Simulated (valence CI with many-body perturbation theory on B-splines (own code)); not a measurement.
Db LXV: E2, M1 decay

Calculated by relativistic CI+MBPT: five valence electrons over a frozen Dirac-Fock core [Kr], a basis of 7 s, 7 p, 8 d, 6 f, 4 g, 1 h functions for each j, with the one-electron correlation potential Σ1 (screened to all orders), the two-electron term Σ2, the three-electron term Σ3, Breit, model QED; selected single and double excitations, second order for the rest (own B-spline code, finite nucleus).

No measured spectrum was set against this ion. As an estimate, large intervals hold to a few tenths of a per cent, small ones and those within an open d or f shell to about a per cent. The list stops below the first excitations out of the core. Only levels of the ground parity were solved; by the run's estimate the other parity begins above the list, which can be wrong where configurations are misplaced.

Lines 1 to 42 of 42 in falling wavelength, among levels below 1847500 cm⁻¹, chosen from the decays that carry over 1 % of a level's rate. Wavelengths and rates use the calculated energies. Electric multipoles are in the length gauge, E1 and E2 with the static RPA response of the core. Weak lines are less certain than strong ones. Lines between different terms over intervals too small for the method are left out, as are lines whose strength nearly cancels. The highest levels of a list are the least certain. Branching is blank where the lifetime is uncertain.

Levels are named by their leading jj configuration (3d3/2^4 stands for four electrons in 3d with j = 3/2), which in mixed levels can hold well under half, so a name can repeat and another be missing. Letters in brackets count levels of one name in rising energy.

```csv
λ vac (Å),Upper,Lower,Type,A (s⁻¹),Branch %
9005,(4d3/2^3 4d5/2^2) J=11/2,(4d3/2^3 4d5/2^2) J=7/2 [a],E2,1.57e-07,
3646,(4d3/2^3 4d5/2^2) J=9/2,(4d3/2^3 4d5/2^2) J=11/2,M1,1.34e+02,1.0
2595,(4d3/2^3 4d5/2^2) J=9/2,(4d3/2^3 4d5/2^2) J=7/2 [a],M1,4.28e+02,3.3
1321,(4d3/2^3 4d5/2^2) J=1/2,(4d3/2^3 4d5/2^2) J=3/2 [a],M1,6.61e+03,15.0
858.4,(4d3/2^3 4d5/2^2) J=5/2 [b],(4d3/2^3 4d5/2^2) J=5/2 [a],M1,7.96e+03,4.2
134.8,(4d3/2^2 4d5/2^3) J=1/2,(4d3/2^3 4d5/2^2) J=3/2 [b],M1,1.87e+06,8.2
133.1,(4d3/2^2 4d5/2^3) J=3/2,(4d3/2^3 4d5/2^2) J=3/2 [b],M1,8.74e+05,3.1
132.4,(4d3/2^2 4d5/2^3) J=5/2 [b],(4d3/2^3 4d5/2^2) J=3/2 [b],M1,8.51e+05,5.2
122.1,(4d3/2^2 4d5/2^3) J=9/2,(4d3/2^3 4d5/2^2) J=7/2 [b],M1,1.60e+06,13.2
121.3,(4d3/2^2 4d5/2^3) J=7/2,(4d3/2^3 4d5/2^2) J=5/2 [b],M1,2.92e+06,16.2
121.2,(4d3/2^2 4d5/2^3) J=5/2 [a],(4d3/2^3 4d5/2^2) J=3/2 [a],M1,9.63e+05,3.2
119.8,(4d3/2^2 4d5/2^3) J=1/2,(4d3/2^3 4d5/2^2) J=1/2,M1,5.33e+06,23.4
119.7,(4d3/2^2 4d5/2^3) J=5/2 [a],(4d3/2^3 4d5/2^2) J=7/2 [a],M1,1.87e+06,6.1
118.6,(4d3/2^3 4d5/2^2) J=5/2 [a],(4d3/2^4 4d5/2) J=5/2,M1,1.70e+07,100.0
118.4,(4d3/2^2 4d5/2^3) J=3/2,(4d3/2^3 4d5/2^2) J=1/2,M1,1.62e+06,5.8
118.3,(4d3/2^2 4d5/2^3) J=7/2,(4d3/2^3 4d5/2^2) J=9/2,M1,4.03e+06,22.3
117.5,(4d3/2^2 4d5/2^3) J=11/2,(4d3/2^3 4d5/2^2) J=9/2,M1,1.76e+06,14.5
116.9,(4d3/2^2 4d5/2^3) J=5/2 [b],(4d3/2^3 4d5/2^2) J=7/2 [b],M1,1.66e+06,10.2
116.4,(4d3/2^2 4d5/2^3) J=9/2,(4d3/2^3 4d5/2^2) J=9/2,M1,1.74e+05,1.4
114.8,(4d3/2^2 4d5/2^3) J=3/2,(4d3/2^3 4d5/2^2) J=5/2 [b],M1,4.73e+06,17.1
114.3,(4d3/2^2 4d5/2^3) J=5/2 [b],(4d3/2^3 4d5/2^2) J=5/2 [b],M1,5.72e+06,35.1
113.8,(4d3/2^2 4d5/2^3) J=11/2,(4d3/2^3 4d5/2^2) J=11/2,M1,1.03e+07,85.4
113.2,(4d3/2^2 4d5/2^3) J=7/2,(4d3/2^3 4d5/2^2) J=7/2 [a],M1,6.50e+06,35.9
112.8,(4d3/2^2 4d5/2^3) J=9/2,(4d3/2^3 4d5/2^2) J=11/2,M1,4.00e+06,33.0
112.1,(4d3/2^2 4d5/2^3) J=5/2 [a],(4d3/2^3 4d5/2^2) J=5/2 [a],M1,2.76e+07,90.3
111.4,(4d3/2^2 4d5/2^3) J=9/2,(4d3/2^3 4d5/2^2) J=7/2 [a],M1,6.32e+06,52.1
111.1,(4d3/2^3 4d5/2^2) J=7/2 [a],(4d3/2^4 4d5/2) J=5/2,M1,7.32e+06,99.8
110.1,(4d3/2^2 4d5/2^3) J=13/2,(4d3/2^3 4d5/2^2) J=11/2,M1,2.33e+06,99.3
109.9,(4d3/2^3 4d5/2^2) J=3/2 [a],(4d3/2^4 4d5/2) J=5/2,M1,1.48e+07,100.0
109.8,(4d3/2^2 4d5/2^3) J=1/2,(4d3/2^3 4d5/2^2) J=3/2 [a],M1,1.55e+07,68.3
108.6,(4d3/2^2 4d5/2^3) J=3/2,(4d3/2^3 4d5/2^2) J=3/2 [a],M1,1.38e+07,49.5
108.2,(4d3/2^2 4d5/2^3) J=5/2 [b],(4d3/2^3 4d5/2^2) J=3/2 [a],M1,2.31e+06,14.2
107.1,(4d3/2^2 4d5/2^3) J=5/2 [b],(4d3/2^3 4d5/2^2) J=7/2 [a],M1,5.55e+06,34.1
106.6,(4d3/2^3 4d5/2^2) J=9/2,(4d3/2^4 4d5/2) J=5/2,E2,1.24e+04,95.7
106.3,(4d3/2^2 4d5/2^3) J=7/2,(4d3/2^3 4d5/2^2) J=5/2 [a],M1,4.47e+06,24.7
104.2,(4d3/2^3 4d5/2^2) J=5/2 [b],(4d3/2^4 4d5/2) J=5/2,M1,1.36e+05,71.6
104.2,(4d3/2^3 4d5/2^2) J=5/2 [b],(4d3/2^4 4d5/2) J=5/2,E2,4.53e+04,23.8
102.2,(4d3/2^3 4d5/2^2) J=7/2 [b],(4d3/2^4 4d5/2) J=5/2,M1,2.94e+05,99.4
101.4,(4d3/2^3 4d5/2^2) J=1/2,(4d3/2^4 4d5/2) J=5/2,E2,3.75e+04,85.0
101.3,(4d3/2^2 4d5/2^3) J=3/2,(4d3/2^3 4d5/2^2) J=5/2 [a],M1,6.74e+06,24.3
92.68,(4d3/2^3 4d5/2^2) J=3/2 [b],(4d3/2^4 4d5/2) J=5/2,M1,7.69e+05,94.9
92.68,(4d3/2^3 4d5/2^2) J=3/2 [b],(4d3/2^4 4d5/2) J=5/2,E2,2.76e+04,3.4
```

Run time: the run behind this took 2.9 min (wall time) on one thread of Arm Neoverse V1. The host was shared with other jobs.
